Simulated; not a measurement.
trans-NiH2(CNMe)2 (C4H8N2Ni). Total charge 0; singlet. Geometry PBE0-D4/def2-SVP.

```
atom   x (Å)   y (Å)   z (Å)
  C1   0.989   1.405   0.453
  C2   2.424   3.438   1.103
  C3  -0.991  -1.404  -0.451
  C4  -2.424  -3.438  -1.103
  N5   1.641   2.331   0.752
  N6  -1.643  -2.330  -0.749
 Ni7  -0.001   0.001   0.001
  H8   0.955  -0.908   0.728
  H9   3.494   3.179   1.071
 H10   2.178   3.766   2.124
 H11   2.243   4.277   0.413
 H12  -0.957   0.909  -0.727
 H13  -2.112  -3.820  -2.088
 H14  -3.487  -3.160  -1.160
 H15  -2.308  -4.246  -0.365
```

The restricted singlet is unstable towards broken spin symmetry in Hartree–Fock (as tested in another run); at HF/STO-3G, PBE-D4/def2-TZVP, BLYP-D4/def2-TZVP, r2SCAN-D4/def2-TZVP and others this wasn't settled. No other spin state of charge 0 was run. Another isomer (singlet) lies 0.89 eV lower at PBE0-D4/def2-TZVP; other spin states weren't run for this one.

Q: Estimate the orbital energies around the gap (eV) with HF/STO-3G, PBE-D4/def2-TZVP, BLYP-D4/def2-TZVP, r2SCAN-D4/def2-TZVP, CAM-B3LYP-D4/def2-TZVP.

A: 
```tsv
orbital	HF/STO-3G	PBE-D4/def2-TZVP	BLYP-D4/def2-TZVP	r2SCAN-D4/def2-TZVP	CAM-B3LYP-D4/def2-TZVP
HOMO−13	-17.79	-11.66	-11.54	-12.11	-14.96
HOMO−12	-17.60	-11.66	-11.53	-12.11	-14.96
HOMO−11	-16.96	-11.17	-11.02	-11.68	-14.54
HOMO−10	-16.93	-8.89	-8.76	-9.39	-12.04
HOMO−9	-16.86	-8.52	-8.37	-8.83	-11.58
HOMO−8	-16.83	-8.52	-8.37	-8.82	-11.52
HOMO−7	-15.41	-8.46	-8.31	-8.77	-11.42
HOMO−6	-12.97	-8.40	-8.26	-8.69	-11.28
HOMO−5	-12.56	-7.68	-7.53	-7.88	-10.27
HOMO−4	-12.15	-5.57	-5.45	-5.82	-8.75
HOMO−3	-12.01	-5.12	-4.99	-5.36	-8.04
HOMO−2	-11.23	-5.09	-4.95	-5.20	-8.03
HOMO−1	-10.08	-4.49	-4.39	-4.71	-7.46
HOMO	-3.23	-4.23	-4.13	-4.35	-7.25
LUMO	6.94	-1.59	-1.46	-1.44	0.42
LUMO+1	7.88	-0.28	-0.21	-0.09	1.61
LUMO+2	8.28	-0.11	0.01	0.14	1.84
LUMO+3	8.39	-0.05	0.06	0.22	1.98
LUMO+4	9.61	0.13	0.23	0.45	2.16
LUMO+5	10.50	0.33	0.28	1.18	2.26
```

Time and hardware: 5 timed runs behind this (inputs of 15 atoms) needed 0.6 to 8.5 s of wall time each (median 4.6 s), on 4 threads of Arm Neoverse V1. For example: BLYP-D4/def2-TZVP single point, 3.8 s; PBE-D4/def2-TZVP single point, 4.6 s; CAM-B3LYP-D4/def2-TZVP single point, 8 s; r2SCAN-D4/def2-TZVP single point, 8.5 s. Launch command: `dft run in.yaml --threads 4 --pin off --events-out ev --progress --plain --max-ram 4787MiB`. Each time covers all that its run computed. The hosts were shared, and the program was a development build.
